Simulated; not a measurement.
`F[CH2][GaH][F]` + `CC[Se]C` → `C[Se][GaH][F]` + `CCCF`  (formal exchange of groups at a Ga–C bond)

Calculated with an electronic-structure code (gas phase, PBE0-D4/def2-TZVP geometries, no zero-point term in ΔE). CCSD(T)/CBS is the MP2 limit (def2-TZVPP, def2-QZVPP) plus CCSD(T) − MP2 in def2-TZVPP, frozen cores. DFT in def2-TZVPP. For Ga, Se outer-core shells are correlated without core-valence functions, which leaves a few kJ/mol of doubt a bond. Scalar relativity is left out up to krypton. Each species was taken in one conformer, which may not be the lowest.

`F[CH2][GaH][F]`:

Cartesian coordinates in Å:
```
F 1.523 -1.147 0.376
C 0.906 0.062 0.084
Ga -1.055 -0.153 -0.083
F -1.844 1.380 -0.454
H 1.331 0.454 -0.846
H 1.148 0.777 0.878
H -2.009 -1.373 0.044
```

`CC[Se]C`:

Z-matrix (Å, degrees):
```
C
C 1 1.514
H 1 1.092 2 111.3
H 1 1.092 2 111.3 3 120.5
H 1 1.093 2 110.4 3 -119.8
Se 2 1.952 1 110.2 3 -60.3
H 2 1.092 1 111.2 3 59.2
H 2 1.092 1 111.2 3 -179.8
C 6 1.940 2 97.1 1 179.7
H 9 1.090 6 110.4 2 61.1
H 9 1.089 6 107.1 2 179.9
H 9 1.089 6 110.4 2 -61.2
```

`C[Se][GaH][F]`:

Z-matrix (Å, degrees):
```
C
Se 1 1.965
H 1 1.087 2 107.9
H 1 1.087 2 110.0 3 -120.4
H 1 1.087 2 107.9 3 119.2
Ga 2 2.294 1 98.2 3 120.5
F 6 1.764 2 112.6 1 0.0
H 6 1.550 2 130.2 1 -180.0
```

`CCCF`:

Cartesian coordinates in Å:
```
C -0.212 -0.952 -0.841
C -0.071 -0.316 0.531
C 0.317 1.139 0.473
F -0.665 1.876 -0.172
H -0.968 -0.435 -1.433
H -0.505 -2.001 -0.762
H 0.732 -0.910 -1.393
H -1.008 -0.405 1.090
H 0.694 -0.837 1.118
H 1.249 1.280 -0.087
H 0.438 1.561 1.475
```

| level | ΔE (kcal/mol) |
| --- | --- |
| LDA (SPW92) | -37.0 |
| ωB97X-V | -35.5 |
| revPBE | -33.8 |
| r2SCAN | -37.0 |
| CAM-B3LYP | -35.9 |
| MP2/def2-SVP | -40.2 |
| CCSD/def2-SVP | -40.3 |
| HF/def2-QZVPP | -38.8 |

**Question.** What does CCSD(T)/CBS give? (Estimate.)

**Answer.** The program gave: -35.6 kcal/mol. The listed levels differ from it by -1.4, 0.1, 1.8, -1.4, -0.3, -4.6, -4.7, -3.2 kcal/mol.

Largest T1 diagnostic among the species: 0.013.

At CCSD(T), def2-SVP lies −4.7 kcal/mol from the extrapolated value and def2-TZVPP −0.0 kcal/mol. In def2-TZVPP, CCSD(T) changes the Hartree–Fock value by +3.5 kcal/mol (the triples alone add +0.2 kcal/mol) and MP2 changes it by +3.7 kcal/mol.

CCSD(T)/CBS has its own doubt, a few kJ/mol and more with outer-core shells, so smaller differences from it don't rank the levels.

Wall-clock times of runs on species here (7 to 12 atoms): PBE0-D4/def2-TZVPP single point (4 runs), 1.7 to 3.6 s each; CCSD(T)/def2-SVP single point (4 runs), 1.9 to 9.5 s each; wB97X-V/def2-TZVPP single point (4 runs), 3.9 to 9 s each; PBE0-D4/def2-TZVP relaxation (4 runs), 10 s to 2 min each; PBE0-D4/def2-TZVP vibrational analysis (4 runs), 71 s to 2.8 min each; CCSD(T)/def2-TZVPP single point (4 runs), 36 s to 4 min each. They ran on 2 to 4 threads of Arm Neoverse V1 or Intel Xeon Platinum 8175M (where recorded). Some hosts were shared with other jobs. The program was a development build.
